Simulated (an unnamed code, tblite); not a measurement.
Cost and result up the ladder for BC₄ (5 atoms). Total charge 0; doublet. Geometry: r2SCAN-D4/def2-SVP.

```xyz
5

B    -2.0211    0.1199    1.7121
C     1.9840   -0.1176   -1.6810
C    -0.9693    0.0574    0.8212
C     0.9993   -0.0593   -0.8466
C     0.0071   -0.0005   -0.0058
```

The unnamed code on 4 threads of Intel Xeon Platinum 8259CL on a shared host; xTB runs through tblite. Times are rough, summed over both states, and most runs start from the orbitals of an earlier one. RPA@PBE/def2-TZVP serves as the yardstick here, not as an exact answer. The other state is a quartet at its own geometry.

The xTB rows come from tblite. Correlated methods freeze 5 core orbitals. The structure comes from a short search, and lower isomers may exist.

Run but left out: HF/STO-3G, HF/def2-TZVP, LC-ωPBE/def2-TZVP, B2PLYP/def2-TZVP, MP2/def2-TZVP (doublet: ⟨S²⟩ 1.01 to 1.73, where a pure state has 0.75); HF/def2-TZVPP, MP2/def2-TZVPP, CCSD/def2-TZVPP, CCSD(T)/def2-TZVPP (flagged by the program: large difference).

Correlated methods converge slowly with the basis.

xTB has no spin-polarisation term.

| level | functions | wall time |
| --- | --- | --- |
| GFN1-xTB | 20 | – |
| GFN2-xTB | 20 | – |
| PBE-D4/def2-TZVP | 155 | 8.6 s |
| PBE0-D4/def2-TZVP (with forces) | 155 | 9.1 s |
| BHLYP-D4/def2-TZVP | 155 | 11 s |
| RPA@PBE/def2-TZVP | 155 | 14 s |
| ωB97M-V/def2-TZVP | 155 | 30 s |
| ωB97X-V/def2-TZVP | 155 | 32 s |

Q: Estimate what each level gives for the quartet − doublet (eV).

A: 
| level | quartet − doublet (eV) | difference from RPA@PBE/def2-TZVP (eV) | remarks |
| --- | --- | --- | --- |
| GFN1-xTB | 2.17 | 0.04 | – |
| GFN2-xTB | 2.11 | -0.01 | – |
| PBE-D4/def2-TZVP | 2.04 | -0.08 | – |
| PBE0-D4/def2-TZVP (with forces) | 1.91 | -0.21 | spin-contaminated (⟨S²⟩ 0.86) (doublet), spin-contaminated (⟨S²⟩ 3.88) (quartet) |
| BHLYP-D4/def2-TZVP | 1.90 | -0.23 | spin-contaminated (⟨S²⟩ 0.89) (doublet), spin-contaminated (⟨S²⟩ 3.96) (quartet) |
| RPA@PBE/def2-TZVP | 2.12 | 0.00 | – |
| ωB97M-V/def2-TZVP | 2.17 | 0.04 | spin-contaminated (⟨S²⟩ 0.89) (doublet) |
| ωB97X-V/def2-TZVP | 2.02 | -0.10 | spin-contaminated (⟨S²⟩ 0.89) (doublet), spin-contaminated (⟨S²⟩ 3.89) (quartet) |
